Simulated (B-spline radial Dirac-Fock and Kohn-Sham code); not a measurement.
Binding energies of Pu¹⁶⁺

System: the Pu¹⁶⁺ ion in the configuration [Xe] 4f14 5d10; nuclear rms radius 5.8948 fm (A = 244).

Method: ΔSCF Dirac-Fock with Breit, self-energy and vacuum polarisation, finite nucleus, configuration average. Computed with a B-spline atomic structure program. Correlation energy is missing from these numbers. Energies are counted from the vacuum level.

All terms are in eV, carry their sign (relaxation lowers the binding energy) and add up to the binding energy; ⟨r⟩ is the mean radius of the orbital in the initial state.

| subshell | −ε (Koopmans) | relaxation | Gaunt | retardation | self-energy | vacuum polarisation | binding energy | ⟨r⟩ (bohr) |
| --- | --- | --- | --- | --- | --- | --- | --- | --- |
| K (1s) | 122984.2 | -98.77 | -572.76 | 55.51 | -372.68 | 95.98 | 122091.5 | 0.013 |
| L1 (2s) | 23589.6 | -56.12 | -70.47 | 5.52 | -61.82 | 15.40 | 23422.1 | 0.055 |
| L2 (2p1/2) | 22749.2 | -62.10 | -118.71 | 11.18 | -6.07 | 1.95 | 22575.4 | 0.044 |
| L3 (2p3/2) | 18483.3 | -55.60 | -74.44 | 17.94 | -5.72 | -0.45 | 18365.0 | 0.055 |
| M1 (3s) | 6302.0 | -28.74 | -14.11 | 1.11 | -14.54 | 3.62 | 6249.3 | 0.142 |
| M2 (3p1/2) | 5919.8 | -30.38 | -23.71 | 1.82 | -1.82 | 0.51 | 5866.2 | 0.134 |
| M3 (3p3/2) | 4921.4 | -26.86 | -14.40 | 3.66 | -1.54 | -0.14 | 4882.1 | 0.152 |
| M4 (3d3/2) | 4322.0 | -30.60 | -10.61 | 1.05 | 0.89 | -0.16 | 4282.6 | 0.131 |
| M5 (3d5/2) | 4123.4 | -29.45 | -7.47 | 1.14 | 0.39 | -0.14 | 4087.9 | 0.137 |
| N1 (4s) | 1886.9 | -10.20 | -3.34 | 0.27 | -3.92 | 0.98 | 1870.7 | 0.309 |
| N2 (4p1/2) | 1712.4 | -10.38 | -5.67 | 0.42 | -0.42 | 0.13 | 1696.5 | 0.307 |
| N3 (4p3/2) | 1445.3 | -8.67 | -3.12 | 0.90 | -0.36 | -0.04 | 1434.0 | 0.342 |
| N4 (4d3/2) | 1167.3 | -8.97 | -1.84 | 0.16 | 0.26 | -0.05 | 1156.8 | 0.338 |
| N5 (4d5/2) | 1118.1 | -8.47 | -1.08 | 0.19 | 0.13 | -0.04 | 1108.8 | 0.349 |
| N6 (4f5/2) | 751.0 | -9.36 | -0.02 | -0.08 | 0.23 | -0.03 | 741.8 | 0.336 |
| N7 (4f7/2) | 738.1 | -9.09 | 0.32 | -0.08 | 0.18 | -0.03 | 729.4 | 0.341 |
| O1 (5s) | 653.2 | -1.90 | -0.83 | 0.07 | -1.02 | 0.26 | 649.7 | 0.637 |
| O2 (5p1/2) | 581.1 | -1.80 | -1.34 | 0.09 | -0.10 | 0.03 | 578.0 | 0.658 |
| O3 (5p3/2) | 513.8 | -1.37 | -0.71 | 0.22 | -0.08 | -0.01 | 511.8 | 0.724 |
| O4 (5d3/2) | 401.4 | -1.17 | -0.32 | 0.03 | 0.07 | -0.01 | 400.0 | 0.783 |
| O5 (5d5/2) | 390.6 | -1.05 | -0.16 | 0.04 | 0.04 | -0.01 | 389.4 | 0.805 |

For the deepest level, K (1s), the Breit terms make up -0.424 % of the binding energy, QED -0.227 % and orbital relaxation -0.081 %.

Spin-orbit splittings: 2p 4210.4 eV, 3p 984.1 eV, 3d 194.7 eV, 4p 262.5 eV, 4d 48.00 eV, 4f 12.33 eV, 5p 66.14 eV, 5d 10.57 eV.

Going to the tabulated ground configuration of the next ion removes an electron from O5 (5d5/2), computed at 389.4 eV. NIST lists 389 ± 3 eV as the ionisation energy of this species (theoretical), -0.43 eV from the computed value, within the stated uncertainty.
